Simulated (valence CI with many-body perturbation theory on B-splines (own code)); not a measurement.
## Questions on Es93+

Level of theory: relativistic CI+MBPT: four valence electrons over a frozen Dirac-Fock core [He], radial functions for each j: 9 s, 9 p, 8 d, 6 f, 3 g, 1 h, with the one-electron correlation potential Σ1, the two-electron term Σ2, the three-electron term Σ3, Breit, model QED; selected CI, second order for the rest, scaled by the run's own slope (own B-spline code, finite nucleus).

The last digits are not significant, and no measured levels were compared; by estimate large intervals hold to a few tenths of a per cent, small ones and those within an open d or f shell to about a per cent.

Levels are named by their leading jj configuration (3d3/2^4 stands for four electrons in 3d with j = 3/2), which in mixed levels can hold well under half, so a name can repeat and another be missing.

Rates and lifetimes use the calculated energies. Strong lines usually hold to 10 to 20 %, long lifetimes can be off by a factor of two.

Task: What is the ground level?

Result: (2s^2 2p1/2^2) J=0, composition 67 % 2s²2p² ³P + 33 % 2s²2p² ¹S.

Task: What are the static dipole polarisabilities of the lowest levels?

Result: (2s^2 2p1/2^2) J=0 1.14e-05 bohr³, of which the core gives 4.82e-08.

Task: Among levels below 24418 eV, which E1 lines absorb most strongly from the ground level?

Result: to (2s^2 2p1/2 3d3/2) J=1 at 0.05281 nm, f = 0.909; to (2s 2p1/2^2 2p3/2) J=1 at 0.1935 nm, f = 0.469; to (2s 2p1/2^2 3p1/2) J=1 at 0.05610 nm, f = 0.283.

Task: What is the ionisation energy?

Result: 37441 eV; NIST lists 37400 ± 400 eV (theoretical).

Task: Where does the other parity begin?

Result: At (2s 2p1/2^2 2p3/2) J=2, 6273 eV.

Time and hardware: the calculation behind this took 19 s of wall time on one thread of Arm Neoverse V1. The host was shared with other jobs.
